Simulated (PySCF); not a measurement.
## State search for AtS

Unrestricted PBE0; PySCF, scalar-relativistic core potentials, basis sets At cc-pVTZ-PP with ECP60, S cc-pV(T+d)Z. Outer shells of the fragments: At 5d10 6s2 6p5; S 3s2 3p4.

Followed along the bond (rough minima from three points):

```csv
2Ms+1,unpaired,⟨S²⟩ at the start,R at minimum (Å),Te (eV)
2,π ↑,0.76,2.41,0.00
4,"σ ↑, π ↑↑",3.76,none in the scan,≤ 1.44
```

Solutions found at the starting distance of 2.410 Å, counted from the lowest of them; the search is not exhaustive and high or unbound solutions are not listed, so other states can lie among these:

```csv
2Ms+1,unpaired,term,E (eV),⟨S²⟩,⟨Lz²⟩,μ (D)
2,π ↑,²Π,0.00,0.76,1.01,-1.62
4,"σ ↑, π ↑↑",⁴Σ⁻,1.83,3.76,0.00,-0.44
2,"σ ↓, π ↑↑",mixed,2.26,1.76,0.00,-0.47
2,"σ ↑, π ↑↓",mixed,2.28,1.76,2.02,-0.61
2,σ ↑,mixed,3.05,1.06,2.01,-1.28
4,"σ ↑, π ↑↑",mixed,3.80,3.76,2.02,-2.25
4,"σ ↑↑, π ↑",⁴Π,4.81,3.76,1.01,-0.63
2,π ↑,mixed,5.81,1.23,1.04,-0.17
```

A term symbol is given only where ⟨S²⟩ and ⟨Lz²⟩ are close to those of a pure state; real π, δ and φ orbitals otherwise mix terms. A positive dipole means At(−)S(+).

Spin–orbit coupling is left out, which matters for elements this heavy, above all for dissociation energies. Counting both spins, an empty level lies below a filled one in some of these solutions, because spin and occupation are held.

Cost: the PySCF run behind this (2 atoms in its input) took 5.7 s (wall time) on 4 threads of Arm Neoverse V2. The host was shared, so the time is rough.
